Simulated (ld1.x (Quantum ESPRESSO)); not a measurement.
Building the PAW potential for Lu (Z = 71) (LDA (PZ), scalar-relativistic).

The input file (ld1.x (Quantum ESPRESSO) 7.5):

```
&input
   title='Lu', zed=71., rel=1, dft='PZ', iswitch=3,
   config='[Xe] 4f13.5 5d1.5 6s2 6p0',
   nld=4, rlderiv=3.95, eminld=-4.0, emaxld=5.0, deld=0.02
 /
 &inputp
   pseudotype=3, lpaw=.true., tm=.true., lloc=-1, rcloc=1.00,
   nlcc=.true., new_core_ps=.true.,
   which_augfun='GAUSS', rmatch_augfun=0.65,
   file_pseudopw='Lu.UPF', file_wfcaegen='ae.wfc', file_wfcncgen='nc.wfc', file_beta='beta', file_chi='chi', file_wfcusgen='us.wfc'
 /
8
6S  1  0   2.00   0.00  2.95  3.65  0.0
6S  1  0   0.00   1.75  2.95  3.65  0.0
5P  2  1   6.00   0.00  1.80  2.25  0.0
6P  3  1   0.00   0.00  1.80  2.25  0.0
5D  3  2   1.50   0.00  2.40  2.65  0.0
5D  3  2   0.00   0.60  2.40  2.65  0.0
4F  4  3  13.50   0.00  0.90  1.10  0.0
4F  4  3   0.00   2.60  0.90  1.10  0.0
 &test
   configts(1)='4f13.5 5p6 5d1.5 6s2 6p0'
 /
```

Command:

```bash
ld1.x < Lu.in > Lu.out
```

Resulting log (shortened: banner, matrices, multipoles, cross overlaps and the repeated all-electron block are left out):

```
Program LD1 v.7.5
     --------------------------- All-electron run ----------------------------

     Lu
     scalar relativistic calculation

     atomic number is 71.00
     dft =PZ   lsd =0 sic =0 latt =0  beta=0.20 tr2=1.0E-14
     Exchange-correlation= PZ
                           (   1   1   0   0   0   0   0)
     mesh =1271 r(mesh) = 100.71756 a.u. xmin = -7.00 dx = 0.01250
     1 Ry =  13.60569312 eV, c = 137.03599908

     n l     nl                  e(Ry)          e(Ha)          e(eV)
     1 0     1S 1( 2.00)     -4644.7594     -2322.3797    -63195.1704
     2 0     2S 1( 2.00)      -790.9763      -395.4882    -10761.7812
     2 1     2P 1( 6.00)      -696.1390      -348.0695     -9471.4534
     3 0     3S 1( 2.00)      -179.4686       -89.7343     -2441.7941
     3 1     3P 1( 6.00)      -151.0143       -75.5072     -2054.6548
     4 0     4S 1( 2.00)       -35.9230       -17.9615      -488.7577
     4 1     4P 1( 6.00)       -26.5757       -13.2879      -361.5810
     3 2     3D 1(10.00)      -116.7952       -58.3976     -1589.0796
     5 0     5S 1( 2.00)        -4.6511        -2.3256       -63.2814
     5 1     5P 1( 6.00)        -2.4564        -1.2282       -33.4204
     4 2     4D 1(10.00)       -14.3833        -7.1917      -195.6953
     4 3     4F 1(13.50)        -0.9792        -0.4896       -13.3229
     5 2     5D 1( 1.50)        -0.1808        -0.0904        -2.4597
     6 0     6S 1( 2.00)        -0.3682        -0.1841        -5.0099
     6 1     6P 1( 0.00)        -0.1060        -0.0530        -1.4421

     final scf error:  2.3E-15 reached in  24 iterations

     Etot =  -29108.706640 Ry,  -14554.353320 Ha, -396044.129752 eV

     Ekin =   31803.485453 Ry,   15901.742726 Ha,  432708.463314 eV
     Encl =  -71734.538706 Ry,  -35867.269353 Ha, -975998.119948 eV
     Eh   =   11404.557961 Ry,    5702.278980 Ha,  155166.915818 eV
     Exc  =    -582.211348 Ry,    -291.105674 Ha,   -7921.388935 eV

     normalization and overlap integrals

     s(1S/1S) =  1.000000  <r> =   0.0193  <r2> =    0.0005  r(max) =   0.0121
     s(2S/2S) =  1.000000  <r> =   0.0819  <r2> =    0.0079  r(max) =   0.0698
     s(2P/2P) =  1.000000  <r> =   0.0729  <r2> =    0.0065  r(max) =   0.0564
     s(3S/3S) =  1.000000  <r> =   0.2128  <r2> =    0.0518  r(max) =   0.1969
     s(3P/3P) =  1.000000  <r> =   0.2125  <r2> =    0.0523  r(max) =   0.1944
     s(4S/4S) =  1.000000  <r> =   0.4780  <r2> =    0.2580  r(max) =   0.4437
     s(4P/4P) =  1.000000  <r> =   0.5077  <r2> =    0.2935  r(max) =   0.4664
     s(3D/3D) =  1.000000  <r> =   0.1925  <r2> =    0.0435  r(max) =   0.1572
     s(5S/5S) =  1.000000  <r> =   1.1624  <r2> =    1.5220  r(max) =   1.0380
     s(5P/5P) =  1.000000  <r> =   1.3792  <r2> =    2.1677  r(max) =   1.1910
     s(4D/4D) =  1.000000  <r> =   0.5468  <r2> =    0.3472  r(max) =   0.4782
     s(4F/4F) =  1.000000  <r> =   0.7067  <r2> =    0.6558  r(max) =   0.4664
     s(5D/5D) =  1.000000  <r> =   2.6552  <r2> =    8.8874  r(max) =   1.7768
     s(6S/6S) =  1.000000  <r> =   3.5325  <r2> =   14.2385  r(max) =   2.9663
     s(6P/6P) =  1.000000  <r> =   5.1618  <r2> =   30.9304  r(max) =   4.1571

     ------------------------ End of All-electron run ------------------------

     --------------------- Generating PAW atomic setup --------------------

      Generating local potential from pseudized AE potential:
      Matching radius rcloc =   1.0000

      Local pseudo, rcloc= 1.012 Estimated cut-off energy=    24.24 Ry

      Computing core charge for nlcc:

       r > 0.58 : true rho core
      Core charge pseudized with two Bessel functions
      Integrated core pseudo-charge :  28.33
      Wfc-us  6S rcutus= 3.623  Estimated cut-off energy=     3.62 Ry
      Wfc-us  6S rcutus= 3.623  Estimated cut-off energy=     8.57 Ry
      Wfc-us  5P rcutus= 2.253  Estimated cut-off energy=    16.88 Ry
      Wfc-us  6P rcutus= 2.253  Estimated cut-off energy=    31.40 Ry
      Wfc-us  5D rcutus= 2.618  Estimated cut-off energy=    16.65 Ry
      Wfc-us  5D rcutus= 2.618  Estimated cut-off energy=    22.34 Ry
      Wfc-us  4F rcutus= 1.091  Estimated cut-off energy=   133.70 Ry
      Wfc-us  4F rcutus= 1.091  Estimated cut-off energy=   221.11 Ry

     Required augmentation: GAUSS   radius:    0.650000
     Message from routine us2paw:
     GAUSS augmentation functions are ususally harder than BESSEL; use BESSEL instead unless you have discontinuity in local potential

     Estimated PAW energy = -983.157935 Ryd

     ------------------- End of pseudopotential generation -------------------

     Computing logarithmic derivative in   3.92980
     Computing logarithmic derivative in   3.92980
     Computing the partial wave expansion
     R is outside the sphere for l=    0 j= 0.00
     R is outside the sphere for l=    0 j= 0.00
     R is outside the sphere for l=    1 j= 0.00
     R is outside the sphere for l=    1 j= 0.00
     R is outside the sphere for l=    2 j= 0.00
     R is outside the sphere for l=    2 j= 0.00
     R is outside the sphere for l=    3 j= 0.00
     R is outside the sphere for l=    3 j= 0.00

     ---------------------- Testing the pseudopotential ----------------------

     Lu
     scalar relativistic calculation

     atomic number is 71.00   valence charge is 23.00
     dft = SLA  PZ   NOGX NOGC   lsd =0 sic =0 latt =0  beta=0.20 tr2=1.0E-14
     mesh =1271 r(mesh) = 100.71756 xmin = -7.00 dx = 0.01250

     n l     nl             e AE (Ry)        e PS (Ry)    De AE-PS (Ry)
     4 3     4F   1(13.50)       -0.97921       -0.97924        0.00003
     2 1     5P   1( 6.00)       -2.45635       -2.45636        0.00001
     3 2     5D   1( 1.50)       -0.18078       -0.18078        0.00000
     1 0     6S   1( 2.00)       -0.36822       -0.36822        0.00000
     3 1     6P   1( 0.00)       -0.10599       -0.10599       -0.00000

     eps = 8.2E-15  iter = 14

     Etot =  -29108.706640 Ry,  -14554.353320 Ha, -396044.129752 eV
     Etotps =  -983.157967 Ry,    -491.578983 Ha,  -13376.545590 eV

     Ekin =     927.010050 Ry,     463.505025 Ha,   12612.614259 eV
     Encl =   -1778.057964 Ry,    -889.028982 Ha,  -24191.711014 eV
     Ehrt =     450.101223 Ry,     225.050611 Ha,    6123.939112 eV
     Ecxc =    -582.211275 Ry,    -291.105638 Ha,   -7921.387947 eV
     (Ecc =    -114.763804 Ry,     -57.381902 Ha,   -1561.441104 eV)

     ---------------------- End of pseudopotential test ----------------------
```

Note: ghost state, extra bound levels that the all-electron valence spectrum of the same l lacks: d at -69.2 eV (s, p not tested). A true bound ghost makes a file unfit for plane-wave use. Its overlap operator is not positive definite in a basis up to 400 Ry (lowest eigenvalue s -1.20, p -0.50), so the file is unfit for use: the generalised eigenproblem breaks down once the basis is large enough, and its test numbers describe a broken file.

Generation and configuration tests took about 3.8 s on one core of a shared server CPU.
